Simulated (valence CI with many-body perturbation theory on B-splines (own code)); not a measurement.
Values are calculated unless marked as measured or tabulated.
**Hyperfine factors and g values of Rn36+**

Method: valence CI with perturbative core correlation (CI+MBPT): four valence electrons over a frozen Dirac-Fock core [Kr] 4d10, radial functions for each j: 8 s, 8 p, 9 d, 9 f, 6 g, 3 h, 2 i, with the one-electron correlation potential Σ1, the two-electron term Σ2, the three-electron term Σ3, Breit, model QED; selected CI, second order for the rest, scaled by the run's own slope (own B-spline code, finite nucleus).

No measured spectrum was set against this ion. As an estimate, large intervals hold to a few tenths of a per cent, small ones and those within an open d or f shell to about a per cent. Core correlation moves these levels by up to 6600 cm⁻¹, and in measured spectra 5 to 20 % of such shifts remained as error; rates that hang on mixing are uncertain with them. Only levels of the ground parity were solved; by the run's estimate the other parity begins above the list, which can be wrong where configurations are misplaced.

A/g_I is the dipole constant over the nuclear g factor μ/I (μ in nuclear magnetons, uniformly magnetised nucleus), B/Q the quadrupole constant per barn. Both hold the static response of the core; the bare values leave it out. Large factors of s and p1/2 electrons are usually good to 5 to 10 %; those of open d and f shells near neutrality can be off by tens of per cent, and small factors of p3/2, d and f electrons come from cancelling terms and can be off by a factor of two or in sign, in half-filled shells by more. B is blank for J = 1/2, where it vanishes, and for nearly pure S terms. Energies count from the lowest level. Levels with J = 0 are left out.

Levels are named by their leading jj configuration (3d3/2^4 stands for four electrons in 3d with j = 3/2), which in mixed levels can hold well under half, so a name can repeat and another be missing. Letters in brackets count levels of one name in rising energy.

| Level | E (eV) | g | A/g_I (MHz) | A/g_I bare | B/Q (MHz/b) | B/Q bare |
| --- | --- | --- | --- | --- | --- | --- |
| (4f5/2^4) J=4 | 0.000 | 0.709 | 9430 | 8920 | -5630 | -5130 |
| (4f5/2^4) J=2 | 5.248 | 0.877 | 8580 | 8550 | 5910 | 5400 |
| (4f5/2^3 4f7/2) J=5 [a] | 6.407 | 0.924 | 7030 | 6990 | -4260 | -3900 |
| (4f5/2^3 4f7/2) J=6 [a] | 9.893 | 1.004 | 6420 | 6600 | -1640 | -1550 |
| (4f5/2^3 4f7/2) J=4 [a] | 10.003 | 0.981 | 7130 | 7300 | -6730 | -6110 |
| (4f5/2^3 4f7/2) J=1 [a] | 10.555 | 0.197 | 17300 | 15900 | 1390 | 1260 |
| (4f5/2^3 4f7/2) J=7 | 11.370 | 1.025 | 6380 | 6620 | 2650 | 2320 |
| (4f5/2^3 4f7/2) J=3 [a] | 11.914 | 1.023 | 6500 | 6750 | -4100 | -3730 |
| (4f5/2^3 4f7/2) J=2 [a] | 12.262 | 0.723 | 9800 | 9370 | -3500 | -3140 |
| (4f5/2^3 4f7/2) J=8 | 12.313 | 1.037 | 6330 | 6600 | 7270 | 6470 |
| (4f5/2^3 4f7/2) J=3 [b] | 12.795 | 1.015 | 6060 | 6230 | 5640 | 5150 |
| (4f5/2^3 4f7/2) J=2 [b] | 13.363 | 1.442 | 1560 | 2710 | -1810 | -1730 |
| (4f5/2^3 4f7/2) J=5 [b] | 15.159 | 1.112 | 5260 | 5670 | -715 | -782 |
| (4f5/2^2 4f7/2^2) J=6 [a] | 16.334 | 0.952 | 6470 | 6470 | -687 | -613 |
| (4f5/2^3 4f7/2) J=4 [b] | 17.181 | 1.203 | 4090 | 4690 | 9460 | 8560 |
| (4f5/2^2 4f7/2^2) J=7 [a] | 17.794 | 1.034 | 5780 | 5990 | 1520 | 1340 |
| (4f5/2^2 4f7/2^2) J=8 [a] | 18.966 | 1.070 | 5560 | 5860 | 4850 | 4300 |
| (4f5/2^2 4f7/2^2) J=4 [a] | 19.930 | 1.012 | 6360 | 6550 | -4580 | -4150 |
| (4f5/2^3 4f7/2) J=1 [b] | 20.130 | 1.486 | -1090 | -87.9 | 2920 | 2640 |
| (4f5/2^2 4f7/2^2) J=2 [a] | 20.421 | 1.112 | 5010 | 5390 | 3590 | 3270 |
| (4f5/2^3 4f7/2) J=4 [c] | 20.480 | 1.124 | 5000 | 5430 | -2670 | -2500 |
| (4f5/2^2 4f7/2^2) J=3 [a] | 20.691 | 0.930 | 6920 | 6890 | -4680 | -4260 |
| (4f5/2^2 4f7/2^2) J=5 [a] | 20.847 | 1.126 | 4900 | 5320 | 4050 | 3650 |
| (4f5/2^2 4f7/2^2) J=5 [b] | 21.209 | 1.130 | 4580 | 4980 | 5610 | 5030 |
| (4f5/2^2 4f7/2^2) J=2 [b] | 21.231 | 1.187 | 2780 | 3180 | 203 | 124 |
| (4f5/2^2 4f7/2^2) J=1 | 21.648 | 1.032 | 6440 | 6710 | -784 | -734 |
| (4f5/2^3 4f7/2) J=6 [b] | 21.788 | 1.149 | 5070 | 5590 | 4640 | 4090 |
| (4f5/2^2 4f7/2^2) J=3 [b] | 22.114 | 1.244 | 3210 | 3850 | 511 | 433 |
| (4f5/2^2 4f7/2^2) J=9 | 22.550 | 1.038 | 5890 | 6120 | 14000 | 12700 |
| (4f5/2^2 4f7/2^2) J=8 [b] | 22.615 | 1.008 | 6200 | 6360 | 7330 | 6680 |
| (4f5/2^2 4f7/2^2) J=4 [b] | 23.200 | 1.168 | 3730 | 4170 | 1880 | 1620 |
| (4f5/2^2 4f7/2^2) J=5 [c] | 23.254 | 1.077 | 5860 | 6220 | -2170 | -1970 |
| (4f5/2^2 4f7/2^2) J=2 [c] | 23.557 | 0.956 | 7700 | 7840 | 1390 | 1300 |
| (4f5/2^2 4f7/2^2) J=6 [b] | 23.941 | 1.049 | 5760 | 6020 | 584 | 502 |
| (4f5/2^2 4f7/2^2) J=2 [d] | 24.078 | 1.118 | 4950 | 5360 | 1390 | 1280 |
| (4f5/2^2 4f7/2^2) J=7 [b] | 25.044 | 1.062 | 5840 | 6150 | 3700 | 3340 |
| (4f5/2^2 4f7/2^2) J=3 [c] | 25.944 | 1.158 | 4460 | 4950 | 4380 | 3960 |
| (4f5/2^2 4f7/2^2) J=6 [c] | 25.949 | 1.070 | 5750 | 6080 | -1980 | -1830 |

Timing: the calculation behind this needed 4.4 min of wall time on one thread of Intel Xeon at 2.3 GHz. The host was shared with other jobs, which can slow a run.
